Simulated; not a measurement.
Problem. Name a neutral molecule of C, F, Zn and H with zero-point energy (PBE0-D4/def2-TZVP) between 120 and 136 kJ/mol and ideal-gas entropy at 298 K and 1 bar (rigid rotor, harmonic PBE0-D4/def2-TZVP) between 309 and 325 J/(mol·K) (PBE0-D4/def2-TZVP geometry).

Solution. `F[C]1=C[CH2][Zn]1` (129.1 kJ/mol, 312 J/(mol·K)). Other molecules can fit too; these were computed, each in one conformer that needn't be the lowest.

Wall time of a run on this molecule: PBE0-D4/def2-TZVP vibrational analysis, 61 s. It ran on 4 threads of Intel Xeon 6975P-C. Shared host; development build.
